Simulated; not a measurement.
The actinium ion Ac33+, 56 electrons, occupied as [Kr] 4d10 4f10.

All-electron calculation, Dirac Kohn-Sham, PBE, spin-unpolarised, spherical densities, finite nucleus; open shells fill j = l - 1/2 first; Fermi nuclear charge, rms radius 5.6697 fm. Program: a radial shooting solver on a logarithmic mesh with Libxc functionals.

Energy parts (eV):
total: -686364.53
kinetic: 827989.75
electron-nucleus: -1696787.41
Hartree: 193513.96
exchange-correlation: -11080.82

Orbitals (lengths in bohr, moments of r in powers of bohr; <r^-3> diverges for s and p1/2):
| orbital | occ. | eigenvalue (eV) | <r> | <1/r> | <r^-3> | small-component weight |
|---|---|---|---|---|---|---|
| 1s1/2 | 2 | -107867.5 | 0.01433 | 115.6 | - | 1.18e-01 |
| 2s1/2 | 2 | -20786.16 | 0.05944 | 29.04 | - | 2.76e-02 |
| 2p1/2 | 2 | -20080.07 | 0.04831 | 29.01 | - | 2.78e-02 |
| 2p3/2 | 4 | -16828.10 | 0.05812 | 21.94 | 31360 | 2.38e-02 |
| 3s1/2 | 2 | -5984.675 | 0.1543 | 10.63 | - | 9.47e-03 |
| 3p1/2 | 2 | -5661.446 | 0.1451 | 10.54 | - | 9.43e-03 |
| 3p3/2 | 4 | -4915.021 | 0.1627 | 8.678 | 7714 | 8.27e-03 |
| 3d3/2 | 4 | -4392.845 | 0.1405 | 8.578 | 1368 | 8.15e-03 |
| 3d5/2 | 6 | -4238.482 | 0.1457 | 8.189 | 1073 | 7.85e-03 |
| 4s1/2 | 2 | -2234.973 | 0.3301 | 4.661 | - | 3.55e-03 |
| 4p1/2 | 2 | -2089.661 | 0.3278 | 4.564 | - | 3.47e-03 |
| 4p3/2 | 4 | -1885.770 | 0.3596 | 3.934 | 2148 | 3.05e-03 |
| 4d3/2 | 4 | -1651.451 | 0.3533 | 3.778 | 362.5 | 2.87e-03 |
| 4d5/2 | 6 | -1612.036 | 0.3625 | 3.646 | 278.9 | 2.77e-03 |
| 4f5/2 | 6 | -1309.757 | 0.3423 | 3.423 | 70.87 | 2.47e-03 |
| 4f7/2 | 4 | -1298.975 | 0.3464 | 3.375 | 66.92 | 2.43e-03 |

The highest occupied level is 4f7/2 at -1299.0 eV. For comparison, the ionisation energy in NIST's Atomic Spectra Database is 1310 eV (theoretical). In exact Kohn-Sham theory the highest level is minus the ionisation energy, but local and semilocal functionals leave it too shallow, through self-interaction and a potential that decays too fast; potentials with the right tail come closer. Summed over all electrons, <r^2> = 4.413 bohr^2, which gives a Langevin (diamagnetic) susceptibility term of -3.5 x 10^-6 cm^3/mol. The electron density at the nucleus is 4.837e+06 e/bohr^3.

Beside tabulated values, note that spin-unpolarised runs miss the spin-polarisation part of the exchange energy of open shells.

The calculation behind this took 0.13 s on one thread (processor not recorded).
